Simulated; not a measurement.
Reaction (redistribution): `[CH3][Al]([I])[I]` + `BB(C)Cl` → `[CH3][Al]([Cl])[I]` + `BB(C)I`

Gas-phase electronic energies from the program, PBE0-D4/def2-TZVP geometries. CBS: MP2 limit from def2 TZ/QZ plus the TZ coupled-cluster correction, frozen cores. Functionals use def2-TZVPP. def2 core potentials past Kr. For I outer-core shells are correlated without core-valence functions, which leaves a few kJ/mol of doubt a bond. Close contacts that the SMILES don't draw, and that count in the energies: I···B 2.66 Å in `BB(C)I`.

`[CH3][Al]([I])[I]`:

Cartesian coordinates in Å:
```
C 0.818 0.593 -0.210
Al -0.727 -0.505 0.176
I -0.481 -2.678 1.323
I -3.014 0.186 -0.445
H 0.540 1.516 -0.721
H 1.341 0.846 0.716
H 1.524 0.042 -0.839
```

`BB(C)Cl`:

Cartesian coordinates in Å:
```
B -1.274 0.968 -0.331
B -0.186 -0.282 -0.273
C 1.111 -0.470 0.565
Cl -0.637 -1.550 -1.436
H -2.267 0.962 0.341
H -1.139 1.890 -1.084
H 1.301 -1.515 0.819
H 1.948 -0.146 -0.069
H 1.143 0.141 1.469
```

`[CH3][Al]([Cl])[I]`:

Cartesian coordinates in Å:
```
C -0.299 0.771 -0.571
Al 0.297 -0.739 0.476
Cl 1.244 -2.363 -0.445
I -0.002 -0.870 2.919
H -0.778 1.531 0.048
H 0.547 1.227 -1.092
H -1.010 0.444 -1.335
```

`BB(C)I`:

```xyz
9

B     0.618    1.495    0.370
B    -0.027    0.035    0.109
C    -0.248   -1.238   -0.728
I    -1.048    0.298    2.061
H     1.650    1.609    0.969
H     0.051    2.489    0.015
H     0.382   -1.271   -1.619
H    -0.080   -2.140   -0.133
H    -1.297   -1.278   -1.045
```

```json
{"level": "LDA (SPW92)", "ΔE (kJ/mol)": "-17.1", "difference from CCSD(T)/CBS": "-13.9"}
{"level": "revPBE-D4", "ΔE (kJ/mol)": "-10.0", "difference from CCSD(T)/CBS": "-6.8"}
{"level": "PBE0-D4", "ΔE (kJ/mol)": "-4.5", "difference from CCSD(T)/CBS": "-1.3"}
{"level": "r2SCAN0-D4", "ΔE (kJ/mol)": "-4.4", "difference from CCSD(T)/CBS": "-1.2"}
{"level": "BHLYP-D4", "ΔE (kJ/mol)": "6.5", "difference from CCSD(T)/CBS": "9.7"}
{"level": "PBE", "ΔE (kJ/mol)": "-10.6", "difference from CCSD(T)/CBS": "-7.4"}
{"level": "r2SCAN", "ΔE (kJ/mol)": "-9.4", "difference from CCSD(T)/CBS": "-6.2"}
{"level": "PBE0", "ΔE (kJ/mol)": "-4.0", "difference from CCSD(T)/CBS": "-0.8"}
{"level": "r2SCAN0", "ΔE (kJ/mol)": "-4.3", "difference from CCSD(T)/CBS": "-1.1"}
{"level": "HF/def2-SVP", "ΔE (kJ/mol)": "26.7", "difference from CCSD(T)/CBS": "29.9"}
{"level": "CCSD/def2-SVP", "ΔE (kJ/mol)": "11.8", "difference from CCSD(T)/CBS": "15.0"}
{"level": "CCSD(T)/def2-TZVPP", "ΔE (kJ/mol)": "-2.8", "difference from CCSD(T)/CBS": "0.4"}
{"level": "HF/def2-QZVPP", "ΔE (kJ/mol)": "21.7", "difference from CCSD(T)/CBS": "24.9"}
{"level": "MP2/def2-QZVPP", "ΔE (kJ/mol)": "-4.9", "difference from CCSD(T)/CBS": "-1.7"}
{"level": "MP2/CBS(def2)", "ΔE (kJ/mol)": "-4.7", "difference from CCSD(T)/CBS": "-1.5"}
{"level": "CCSD/CBS(def2)", "ΔE (kJ/mol)": "1.4", "difference from CCSD(T)/CBS": "4.6"}
{"level": "CCSD(T)/CBS", "ΔE (kJ/mol)": "-3.2", "difference from CCSD(T)/CBS": "0"}
```

Largest T1 diagnostic among the species: 0.012.

From r2SCAN to r2SCAN0 (25 % exact exchange), in def2-TZVPP and without D4, ΔE moves by +5.0 kJ/mol. Leaving LDA and LC-ωPBE aside and taking each functional with its dispersion term where it has one, the values, not all of them listed here, spread over 17.8 kJ/mol, from PBE-D4 to BHLYP-D4. LDA lies −6.5 kJ/mol from PBE without D4.

CCSD(T)/CBS has its own doubt, a few kJ/mol and more with outer-core shells, so smaller differences from it don't rank the levels.

Wall-clock times of runs on species here (7 to 9 atoms): revPBE-D4/def2-TZVPP single point (4 runs), 1.6 to 2.6 s each on 2 to 4 threads; LC-wPBE/def2-TZVPP single point (2 runs), 2.1 to 3 s each on 2 threads; PBE0-D4/def2-TZVPP single point (4 runs), 2.2 to 3.7 s each on 2 to 4 threads; r2SCAN0-D4/def2-TZVPP single point (4 runs), 3.4 to 7 s each on 2 to 4 threads; PBE0-D4/def2-TZVP relaxation (4 runs), 15 to 60 s each on 2 to 4 threads; PBE0-D4/def2-TZVP vibrational analysis (4 runs), 1.7 to 2.2 min each on 2 to 4 threads. They ran on Arm Neoverse V1 or Intel Xeon 6975P-C (where recorded). Some hosts were shared, and the program was a development build.
